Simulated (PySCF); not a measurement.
Isomers of C5H14OSi2, from PBE0-D3(BJ)/def2-SVP geometry optimisation, gas phase (PySCF 2.14.0). One conformer each, no zero-point energy, no frequencies.

Question: Which is lowest in electronic energy at this level?
A. `[CH3:1][CH2:2]/[C:3](=[CH:4]\[SiH3:5])[Si@@H:6]([CH3:7])[OH:8]` with C1–C2–C3–C4 115°, C2–C3–Si6–C7 98°, C3–Si6–O8–H -53°: A = 1697, B = 843.0, C = 665.4 MHz, dipole 1.28 D
B. `[CH2:1]=[CH:2][CH2:3][Si:4]([CH3:5])([CH3:6])[O:7][SiH3:8]` with C1–C2–C3–Si4 -105°, C2–C3–Si4–C5 -57°, C3–Si4–O7–Si8 -30°: A = 1414, B = 1165, C = 821.0 MHz, dipole 1.30 D
C. `[SiH3:1][CH2:2][C@@H:3]1[CH2:4][O:5][CH2:6][CH2:7][SiH2:8]1` with Si1–C2–C3–C4 -174°, C2–C3–C4–O5 177°, C3–C4–O5–C6 74°, C4–O5–C6–C7 -72°, O5–C6–C7–Si8 54°: A = 2826, B = 793.7, C = 657.1 MHz, dipole 0.79 D

Answer: B. That is `C=CC[Si](C)(C)O[SiH3]`, 35.7 kcal/mol below the next.

| SMILES | mapped SMILES | E (Eh) | relative (kcal/mol) | relative (kJ/mol) | dipole (D) |
| --- | --- | --- | --- | --- | --- |
| C=CC[Si](C)(C)O[SiH3] | [CH2:1]=[CH:2][CH2:3][Si:4]([CH3:5])([CH3:6])[O:7][SiH3:8] | -852.31940 | 0.0 | 0.0 | 1.30 |
| CC/C(=C\[SiH3])[Si@@H](C)O | [CH3:1][CH2:2]/[C:3](=[CH:4]\[SiH3:5])[Si@@H:6]([CH3:7])[OH:8] | -852.26256 | 35.7 | 149.2 | 1.28 |
| [SiH3]C[C@@H]1COCC[SiH2]1 | [SiH3:1][CH2:2][C@@H:3]1[CH2:4][O:5][CH2:6][CH2:7][SiH2:8]1 | -852.22887 | 56.8 | 237.7 | 0.79 |

As drawn, the lowest has an Si–O bond and a C=C bond outside aromatic rings, which the highest lacks.

Cost: 3 timed runs behind this (PBE0-D3(BJ)/def2-SVP geometry optimisation; inputs of 22 atoms) took 2.6 to 6.8 min of wall time each, on one thread of various Arm Neoverse and Intel Xeon processors. The hosts were shared with other jobs.
